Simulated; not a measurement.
Start from `B[Se]C=O` and change one atom or group to get `O=C[Se][GeH3]`.

PBE0-D4/def2-TZVP geometries, multiplicity 1. Each molecule was computed in one conformer, which needn't be the lowest.

Scalar relativity is left out up to krypton.

```json
{"property": "LUMO energy (B3LYP/def2-TZVPP) / eV", "`B[Se]C=O`": "-2.21"}
{"property": "HOMO energy (B3LYP/def2-TZVPP) / eV", "`B[Se]C=O`": "-7.71"}
{"property": "HOMO–LUMO gap (PBE0/def2-TZVPP) / eV", "`B[Se]C=O`": "5.91"}
{"property": "size of the dipole moment (B3LYP/def2-TZVPP) / D", "`B[Se]C=O`": "1.79"}
{"property": "HOMO energy (PBE/def2-TZVPP) / eV", "`B[Se]C=O`": "-6.60"}
{"property": "LUMO energy (PBE/def2-TZVPP) / eV", "`B[Se]C=O`": "-3.00"}
```

Give the same properties after the change, and the shifts. (An estimate is asked.)

Computed: 
```csv
property,`O=C[Se][GeH3]`,shift
LUMO energy (B3LYP/def2-TZVPP) / eV,-1.36,0.85
HOMO energy (B3LYP/def2-TZVPP) / eV,-7.19,0.52
HOMO–LUMO gap (PBE0/def2-TZVPP) / eV,6.28,0.37
size of the dipole moment (B3LYP/def2-TZVPP) / D,1.07,-0.72
HOMO energy (PBE/def2-TZVPP) / eV,-6.32,0.28
LUMO energy (PBE/def2-TZVPP) / eV,-2.17,0.83
```

With PBE0 the HOMO rises by 0.53 eV and the LUMO rises by 0.89 eV, so the gap widens by about 0.36 eV. PBE moves the HOMO by 0.28 eV and ωB97M-V by 0.62 eV. Dipoles are sizes alone; their direction can turn.

B3LYP here is the variant with VWN-RPA as its local correlation; programs differ in this.

Spin–orbit coupling is left out; it splits and shifts lone-pair levels of the heavy atoms by tenths of an eV.

Positive LUMOs are unbound, so they and the gaps depend on the basis.

Wall times of runs on species here (7 to 8 atoms): PBE0-D4/def2-TZVPP single point (2 runs), 3.3 to 4.1 s each on 2 to 4 threads; wB97M-V/def2-TZVPP single point (2 runs), 12 to 15 s each on 2 to 4 threads; B97M-V/def2-TZVPP single point, 15 s on 2 threads; PBE0-D4/def2-TZVP relaxation (2 runs), 31 to 52 s each on 2 to 4 threads; PBE0-D4/def2-TZVP vibrational analysis, 2.1 min on 2 threads. They ran on Arm Neoverse V1 or Arm Neoverse V2. The hosts were shared, so the times are rough. The program was a development build.
